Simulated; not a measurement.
Q: Coherent X-ray form factor from a spherical all-electron density. Method: scalar-relativistic Kohn-Sham, exchange-only LDA, spin-polarised, spherical densities, point nucleus; computed with a radial shooting solver on a logarithmic mesh with Libxc functionals.

| sin(theta)/lambda (1/angstrom) | f0 (electrons) |
|---|---|
| 0.05 | 72.793 |
| 0.1 | 72.177 |
| 0.15 | 71.175 |
| 0.2 | 69.819 |
| 0.25 | 68.154 |
| 0.3 | 66.230 |
| 0.4 | 61.827 |
| 0.5 | 57.052 |
| 0.6 | 52.284 |
| 0.8 | 43.720 |
| 1 | 36.938 |
| 1.25 | 30.485 |
| 1.5 | 25.466 |
| 2 | 18.482 |

The species is in the configuration that NIST lists as its ground one. Which atom or ion scatters so?

A: The americium ion Am22+, [Xe] 4f14 5d5. Extrapolating in s^2 from the first two rows gives f0(0) = 73.0, near the electron count 73; among species with that count, the fall with angle is slower the higher Z, and the table is that of Z = 95.

Time and hardware: the calculation behind this needed 0.3 s of wall time on one thread (processor not recorded).
